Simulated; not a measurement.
Series: H-ended zinc-blende BP [110] rods of face-fused cages. Gas-phase values, no solvent. Each species was relaxed from one start; no search for lower structures was made at this level. All members: neutral, multiplicity 1. Level: PBE-D3(BJ)/def2-SVP.  The removal energy is E(N − 1 electrons) − E(N electrons) at the parent's geometry; ε(HOMO) is measured against the vacuum level.

```json
[
 {"species": "B23P23H52 rod of 10 cages", "−ε(HOMO) (eV)": "3.86", "vertical ionisation energy (Delta-SCF) (eV)": "5.44"},
 {"species": "B19P19H44 rod of 8 cages", "−ε(HOMO) (eV)": "4.13", "vertical ionisation energy (Delta-SCF) (eV)": "withheld"},
 {"species": "B15P15H36 rod of 6 cages", "−ε(HOMO) (eV)": "4.49", "vertical ionisation energy (Delta-SCF) (eV)": "6.23"},
 {"species": "B11P11H28 rod of 4 cages", "−ε(HOMO) (eV)": "4.97", "vertical ionisation energy (Delta-SCF) (eV)": "6.87"},
 {"species": "B7P7H20 rod of 2 cages", "−ε(HOMO) (eV)": "5.75", "vertical ionisation energy (Delta-SCF) (eV)": "7.89"}
]
```

Fit vertical ionisation energy (Delta-SCF) = a + b·x to the 4 complete rows by least squares, with x = −ε(HOMO) in eV. Give a, b and the rms residual, and predict the withheld value.

Means of the 4 rows: x̄ = 4.7675, ȳ = 6.6075 eV. Σ(x − x̄)² = 1.9069 and Σ(x − x̄)(y − ȳ) = 2.4775, so b = 1.299 and a = ȳ − b·x̄ = 0.415 eV. The rms residual is 0.011 eV. At x = 4.13 the line gives 5.78 eV. The run for B19P19H44 rod of 8 cages gave 5.77 eV, so the line is off by 0.01 eV, within twice the rms residual.

Codes: unnamed code.
